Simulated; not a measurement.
Program: an electronic-structure code.

Input file:

```yaml
crystal:
  periodic: [false, false, false]
  atoms:
    - { symbol: C, position_ang: [-2.138215, 0.148119, 1.209234] }
    - { symbol: Al, position_ang: [-0.922557, -0.843041, 0.00901] }
    - { symbol: C, position_ang: [1.041123, -0.651932, 0.09475] }
    - { symbol: Ge, position_ang: [1.819267, 0.729137, -1.115939] }
    - { symbol: H, position_ang: [-2.838794, -0.544156, 1.727727] }
    - { symbol: H, position_ang: [-1.617077, 0.748441, 1.983929] }
    - { symbol: H, position_ang: [-2.77983, 0.844059, 0.622303] }
    - { symbol: H, position_ang: [-1.543928, -1.817883, -1.098833] }
    - { symbol: H, position_ang: [1.536658, -1.607446, -0.182966] }
    - { symbol: H, position_ang: [1.376087, -0.384151, 1.120081] }
    - { symbol: H, position_ang: [1.240587, 2.136668, -0.779155] }
    - { symbol: H, position_ang: [3.369344, 0.796428, -0.973633] }
    - { symbol: H, position_ang: [1.477535, 0.410956, -2.601807] }
basis:
  gaussian: { orbitals: def2-SVP }
hamiltonian:
  xc: blyp
neb:
  order_check: false
  images: 5
  f_tol: 0.03
  max_iterations: 8
  optimiser: lbfgs
  climbing: immediate
  final_atoms:
    - { symbol: H, position_ang: [0.88218772, 0.95531384, -2.11087109] }
    - { symbol: H, position_ang: [3.15907643, 0.03115283, -1.55410215] }
    - { symbol: H, position_ang: [2.69671654, 2.47919477, -1.25583819] }
    - { symbol: H, position_ang: [2.13229585, 0.75165937, 1.51592095] }
    - { symbol: H, position_ang: [-0.50963333, -3.03600784, -0.89523765] }
    - { symbol: H, position_ang: [-1.19076635, -3.32675645, -1.09471237] }
    - { symbol: H, position_ang: [-2.92839541, 0.89063188, 0.87025055] }
    - { symbol: H, position_ang: [-2.50143362, -0.19992445, 2.22894214] }
    - { symbol: H, position_ang: [-2.53772095, -0.84177518, 0.55510951] }
    - { symbol: Ge, position_ang: [2.06761302, 1.05408804, -1.09108247] }
    - { symbol: C, position_ang: [1.3997348, 0.67704148, 0.69255741] }
    - { symbol: Al, position_ang: [-0.37194834, 0.48608533, 0.98493678] }
    - { symbol: C, position_ang: [-2.27752637, 0.04449538, 1.16882755] }
  initial_path: idpp
```

Run as:

```bash
$ dft run input.yaml --threads 2 --pin off --max-ram 3072MiB --backend cpu --events-out ev --progress --plain --runs-dir out
```

Problem. What does the program answer?

Solution. The program refused the input.

```
Error: 8 input errors — fix all and re-run
  1. invalid value for `neb.final_atoms`: atom 0 is H but atom 0 of crystal.atoms is C — the final endpoint must list the same atoms in the same order
  2. invalid value for `neb.final_atoms`: atom 1 is H but atom 1 of crystal.atoms is Al — the final endpoint must list the same atoms in the same order
  3. invalid value for `neb.final_atoms`: atom 2 is H but atom 2 of crystal.atoms is C — the final endpoint must list the same atoms in the same order
  4. invalid value for `neb.final_atoms`: atom 3 is H but atom 3 of crystal.atoms is Ge — the final endpoint must list the same atoms in the same order
  5. invalid value for `neb.final_atoms`: atom 9 is Ge but atom 9 of crystal.atoms is H — the final endpoint must list the same atoms in the same order
  6. invalid value for `neb.final_atoms`: atom 10 is C but atom 10 of crystal.atoms is H — the final endpoint must list the same atoms in the same order
  7. invalid value for `neb.final_atoms`: atom 11 is Al but atom 11 of crystal.atoms is H — the final endpoint must list the same atoms in the same order
  8. invalid value for `neb.final_atoms`: atom 12 is C but atom 12 of crystal.atoms is H — the final endpoint must list the same atoms in the same order
```

The BLYP/def2-SVP path search behind this (13 atoms in its input) lasted 0.02 s of wall time on 2 threads of Arm Neoverse V2. The host was shared with other jobs. The program was a development build.
